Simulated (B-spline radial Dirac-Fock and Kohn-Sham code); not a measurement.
## The N6-O45O45 Auger spectrum of Lr

System: atomic lawrencium, [Rn] 5f14 6d2 7p1 (an excited configuration).

Input file task.json (cfg lists n, l and occupation; rrms is the nuclear radius in fm):

```json
{"items": [{
  "Z": 103,
  "q": 0,
  "cfg": [[1, 0, 2], [2, 0, 2], [2, 1, 6], [3, 0, 2], [3, 1, 6], [3, 2, 10], [4, 0, 2], [4, 1, 6], [4, 2, 10], [4, 3, 14], [5, 0, 2], [5, 1, 6], [5, 2, 10], [5, 3, 14], [6, 0, 2], [6, 1, 6], [6, 2, 2], [7, 1, 1]],
  "A": 266,
  "rrms": 5.9465,
  "do": ["binding", "quiet", "double"]
}]}
```

Launch: `python xray_run.py task.json out`

Method: Dirac-Fock energy differences between relaxed states, corrected for Breit and QED terms. Computed with a radial finite-basis atomic code. The two-hole levels come from diagonalising the Coulomb interaction among the jj configurations; intensities are independent-particle Coulomb rates. Kinetic energies are from the vacuum level. The model has no electron correlation. Open outer shells are spectators and are not coupled to the holes.

```
kinetic energy (eV)  J  leading jj holes (weight)  leading LS term (weight)
              293.1  0                O4O4 (0.98)                ¹S0 (0.52)
              299.5  2                O4O4 (0.99)                ³F2 (0.59)
              314.1  4                O4O5 (0.99)                ¹G4 (0.87)
              314.6  1                O4O5 (1.00)                ³P1 (1.00)
              315.7  2                O4O5 (0.99)                ³P2 (0.51)
              318.1  3                O4O5 (1.00)                ³F3 (1.00)
              327.7  0                O5O5 (0.98)                ³P0 (0.52)
              332.7  2                O5O5 (1.00)                ¹D2 (0.49)
              335.0  4                O5O5 (0.99)                ³F4 (0.87)
```

The intensity is shared as follows: 314.1 eV 50.6 %, 299.5 eV 21.0 %, 318.1 eV 9.7 %, 332.7 eV 8.3 %, 335.0 eV 5.6 %, 315.7 eV 2.6 %, 293.1 eV 1.8 %, 327.7 eV 0.3 %, 314.6 eV 0.0 %.

The strongest line, by its leading LS label ¹G4, lies at 314.1 eV. The mean weight of the leading component is 0.99 in jj and 0.71 in LS coupling, so jj labels describe these levels better.
